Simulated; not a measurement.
Reactions of `[NH]=[V]([NH2])([NH2])[NH2]`.

Isolated molecules relaxed with PBE0-D4/def2-TZVP; ΔE leaves out vibrations. CCSD(T)/CBS adds triple-zeta CCSD(T) − MP2 to the extrapolated MP2 energy (def2 sets, frozen cores). This one scheme is used for every species. For V outer-core shells are correlated without core-valence functions, which leaves a few kJ/mol of doubt a bond. Scalar relativity is left out up to krypton. One conformer a species, not always the lowest.

(1) Order these by ΔE at CCSD(T)/CBS, lowest first. (An estimate is asked.)
A. `[NH]=[V]([NH2])([NH2])[NH2]` + H–F → `[NH]=[V]([NH2])([NH2])[F]` + NH₃
B. `[NH]=[V]([NH2])([NH2])[NH2]` + HCl → `[NH]=[V]([NH2])([NH2])[Cl]` + NH₃
C. `[NH]=[V]([NH2])([NH2])[NH2]` + H₂O → `[NH]=[V]([NH2])([NH2])[OH]` + NH₃
D. `[NH]=[V]([NH2])([NH2])[NH2]` + dimethylamine → `C[N](C)[V](=[NH])([NH2])[NH2]` + NH₃

Largest T1 diagnostic: 0.032, for `[NH]=[V]([NH2])([NH2])[NH2]`, so its coupled-cluster energy is less sure.

## Answers

(1) B (-23.1 kcal/mol), A (-19.9 kcal/mol), C (-10.7 kcal/mol), D (-7.0 kcal/mol).

Wall times of runs on species here: PBE0-D4/def2-TZVP vibrational analysis (9 runs), 0.8 s to 6.2 min each. They ran on 2 to 4 threads of various AMD EPYC, Arm Neoverse and Intel Xeon processors (where recorded), plus one NVIDIA H100 GPU for one of the runs. Some shared hosts and GPUs; development build.
